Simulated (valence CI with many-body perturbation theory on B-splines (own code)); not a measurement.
# Cf⁷⁶⁺: magnetic and hyperfine properties of the levels

Computed by configuration interaction combined with many-body perturbation theory (CI+MBPT): four valence electrons over a frozen Dirac-Fock core [Ar], radial functions for each j: 9 s, 9 p, 10 d, 8 f, 5 g, 3 h, 1 i, with the one-electron correlation potential Σ1, the two-electron term Σ2, the three-electron term Σ3, Breit, model QED; selected CI, second order for the rest (own B-spline code, finite nucleus).

The last digits are not significant, and no measured levels were compared; by estimate large intervals hold to a few tenths of a per cent, small ones and those within an open d or f shell to about a per cent. Only levels of the ground parity were solved; by the run's estimate the other parity begins above the list, which can be wrong where configurations are misplaced.

A/g_I is the dipole constant over the nuclear g factor μ/I (μ in nuclear magnetons, uniformly magnetised nucleus), B/Q the quadrupole constant per barn. Both hold the static response of the core; the bare values leave it out. Large factors of s and p1/2 electrons are usually good to 5 to 10 %; those of open d and f shells near neutrality can be off by tens of per cent, and small factors of p3/2, d and f electrons come from cancelling terms and can be off by a factor of two or in sign, in half-filled shells by more. B is blank for J = 1/2, where it vanishes, and for nearly pure S terms. Energies count from the lowest level. Levels with J = 0 are left out.

Levels are named by their leading jj configuration (3d3/2^4 stands for four electrons in 3d with j = 3/2), which in mixed levels can hold well under half, so a name can repeat and another be missing.

| Level | E (cm⁻¹) | g | A/g_I (MHz) | A/g_I bare | B/Q (MHz/b) | B/Q bare |
| --- | --- | --- | --- | --- | --- | --- |
| (3d3/2^3 3d5/2) J=1 | 2095800 | 1.480 | -33500 | -29200 | 45800 | 45700 |
| (3d3/2^3 3d5/2) J=4 | 2213800 | 1.034 | 177000 | 178000 | 6640 | 5400 |
| (3d3/2^3 3d5/2) J=2 | 2279500 | 1.151 | 122000 | 124000 | 206000 | 206000 |
| (3d3/2^3 3d5/2) J=3 | 2311900 | 1.071 | 161000 | 163000 | 165000 | 165000 |

Run time: the run behind this took 34 s on one thread of Intel Xeon 6975P-C (Granite Rapids). The host was shared with other jobs, which can slow a run.
